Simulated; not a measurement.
## Ligand exchange: Cd(CH3)Cl + C2H5ClSn → CdCl2 + C3H8Sn

Species: Cd(CH3)Cl, singlet; C2H5ClSn `C=[CH][SnH2][Cl]`, singlet; CdCl2 `[Cl][Cd][Cl]`, singlet; C3H8Sn `C=[CH][SnH2][CH3]`, singlet. The partners trade CH3 for Cl: Cd–CH3 and Sn–Cl bonds give way to Cd–Cl and Sn–CH3.

Shapes, held fixed at every level: PBE0-D4/def2-TZVP. Flexible molecules stand in one conformer, not always the lowest. Programs: an electronic-structure code. The zero-point and thermal change to 298 K, harmonic and unscaled (PBE0-D4/def2-TZVP), is +1.2 kJ/mol.

```csv
level,kind,ΔH(298 K) (kJ/mol),less CCSD(T)/def2-TZVPP
HF/def2-SVP,Hartree–Fock,-24.5,-17.9
PBE-D4/def2-TZVPP,GGA,+2.5,+9.1
BHLYP-D4/def2-TZVPP,global hybrid,-9.8,-3.2
CCSD(T)/def2-SVP,coupled cluster or CI,-10.0,-3.4
CCSD/def2-SVP,coupled cluster or CI,-11.2,-4.6
CCSD/def2-TZVPP,coupled cluster or CI,-9.5,-2.9
CCSD(T)/def2-TZVPP,coupled cluster or CI,-6.6,0.0
```

The highest level, CCSD(T)/def2-TZVPP, gives ΔH(298 K) = -6.6 kJ/mol; the levels span -24.5 to +2.5. They disagree on the sign: 1 of 7 are positive. The column of differences is taken from that level and isn't an error. No measured value is set beside it here. For atoms past krypton def2 sets carry core potentials with scalar relativity. Outer-core shells of Cd, Sn are correlated in most correlated rows, in sets that cover them unevenly.

Time and hardware: 20 timed runs behind this (inputs of 3 to 12 atoms) needed 0.9 s to 1.9 min of wall time each (median 2.6 s), on 2 to 4 threads of Intel Xeon Platinum 8488C or Intel Xeon Platinum 8581C (where recorded). Some hosts were shared, and the program was a development build.
